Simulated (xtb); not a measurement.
xtb input:

```bash
xtb mol.xyz --gfn 1 --opt tight --chrg 0 --uhf 0
```
mol.xyz:
```
3

Se    -0.00000000    -0.00000000    -1.69647763
C      0.00000000     0.00000000     0.00000000
Se     0.00000000     0.00000000     1.69647763
```

### Question
Predict the final energy.

### Answer
-8.74938 Eh (GFN1-xTB).
